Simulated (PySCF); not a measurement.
C2H6F2Si, SMILES [C@H](F)([SiH2]F)C.

Geometry optimised at PBE0-D3(BJ)/def2-SVP. The structure was generated by enumeration; whether it is a known compound was not checked. The values are those of a single conformer.

Two levels are set side by side: PBE/def2-TZVP (PySCF) and CAM-B3LYP/def2-TZVP (PySCF). Same geometry, gas phase. Differences are taken from unrounded values.

```json
[
 {"quantity": "orbital gap (eV)", "CAM-B3LYP": "10.89"},
 {"quantity": "highest occupied level (eV)", "CAM-B3LYP": "-9.90"},
 {"quantity": "lowest empty level (eV)", "CAM-B3LYP": "0.98"},
 {"quantity": "dipole moment (D)", "CAM-B3LYP": "2.69"},
 {"quantity": "mean polarisability (bohr³)", "CAM-B3LYP": "49.3"}
]
```

Problem. What does PBE give, and how far is it from CAM-B3LYP? (The exact figures need the calculation; the answer reports its results.)

Solution. 
```
quantity                       PBE  PBE minus CAM-B3LYP
---------------------------  -----  -------------------
orbital gap (eV)              6.12                -4.76
highest occupied level (eV)  -6.98                 2.92
lowest empty level (eV)      -0.86                -1.84
dipole moment (D)             2.46                -0.23
mean polarisability (bohr³)   52.0                  2.7
```

Without exact exchange PBE keeps part of each electron's self-repulsion, which lifts occupied levels and narrows the gap. PBE's more diffuse valence density responds more strongly to a field. Differences between two approximate levels are no errors against the true value.

Rough cost on one machine, each run with all the roots and properties that it gave: CAM-B3LYP against PBE within a factor of 2.
